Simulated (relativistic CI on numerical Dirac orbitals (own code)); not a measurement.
Slater and spin-orbit integrals, Pu87+

Computed by Dirac-Coulomb-Breit CI, separate exchange-only KLI orbitals for each configuration, model QED (radiative potential, 1s self-energy scaled to tabulated hydrogen-like ionisation energies), unscaled Slater integrals (own radial code, finite nucleus).

Slater integrals F^k, G^k are unscaled and averaged over j, outside the closed core 1s2; ζ comes from projecting the Hamiltonian with its Breit term on Σ l·s of the shell.

- 2s2.2p3: F^2(2p,2p) = 1.8548e+06, ζ(2p) = 2.3956e+07 cm⁻¹; <r>(2p) = 0.04941, <r^2>(2p) = 0.003019 (bohr units).
- 2s.2p4: F^2(2p,2p) = 1.8537e+06, G^1(2s,2p) = 2.0684e+06, ζ(2p) = 2.3934e+07 cm⁻¹; <r>(2s) = 0.05335, <r^2>(2s) = 0.003434, <r>(2p) = 0.04944, <r^2>(2p) = 0.003023 (bohr units).
- 2p5: ζ(2p) = 2.3912e+07 cm⁻¹; <r>(2p) = 0.04948, <r^2>(2p) = 0.003028 (bohr units).

Averages of the first 10 configurations, taken without configuration mixing, which lowers the lowest level and can move excited configurations by several eV; other configurations of the list can lie among them:

| Configuration | Parity | States | Average energy above the lowest level (eV) |
| --- | --- | --- | --- |
| 2s2.2p3 | odd | 20 | 4436.8 |
| 2s.2p4 | even | 30 | 7953.4 |
| 2p5 | odd | 6 | 11556.5 |
| 2s2.2p2.3s | even | 30 | 19993.2 |
| 2s2.2p2.3p | odd | 90 | 21026.4 |
| 2p4.3s | even | 30 | 27032.3 |
| 2s2.2p2.3d | even | 150 | 21772.5 |
| 2p4.3p | odd | 90 | 28046.0 |
| 2p4.3d | even | 150 | 28793.3 |
| 2s.2p3.3s | odd | 80 | 23469.3 |

The calculation behind this took 1.2 s of wall time on one thread (processor not recorded).
